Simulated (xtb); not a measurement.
C$_{2}$F$_{2}$N (SMILES N#C[C](F)F), doublet, at a GFN2-xTB geometry, atoms displaced at random by about 0.06 Å a coordinate; GFN2-xTB run with xtb.

Starting point, a job that works:

xtb was given this input:
```
$ xtb mol.xyz --gfn 2 --chrg 0 --uhf 1 --opt --json

# file mol.xyz
5

C     -0.03448357    -0.03700188    -0.33545037
C     -0.05152169     0.10701954     0.96755415
F      1.08802490    -0.18152707    -1.06011441
F     -1.10765818    -0.21966327    -1.02518135
N      0.07587788     0.40450880     2.15214871
```

It converges to -16.54568 Eh.

Edit:
```diff
-$ xtb mol.xyz --gfn 2 --chrg 0 --uhf 1 --opt --json
+$ xtb mol.xyz --gfn 3 --chrg 0 --uhf 1 --opt --json
```

Task: What does the program do after this edit?

Result: --gfn 3 names no method. The program accepts it and gives the same energy as the correct input, -16.54568 Eh, so here the slip does no harm.

Edit:
```diff
-$ xtb mol.xyz --gfn 2 --chrg 0 --uhf 1 --opt --json
+$ xtb mol.xyz --gfn 2 --chrg 0 --uhf 1 --opt --solvent --json
```

Task: Predict the outcome of the edited job.

Result: An option is misspelt. The program ignores the option; the run is otherwise unchanged.

Edit:
```diff
-$ xtb mol.xyz --gfn 2 --chrg 0 --uhf 1 --opt --json
+$ xtb mol.xyz --gfn 2 --chrg 0 --uhf 1 --opt --cycles 2 --json
```

Task: What happens when this is run?

Result: --cycles 2 stops the optimiser early. The run doesn't converge: `*** FAILED TO CONVERGE GEOMETRY OPTIMIZATION IN 2 ITERATIONS ***`.
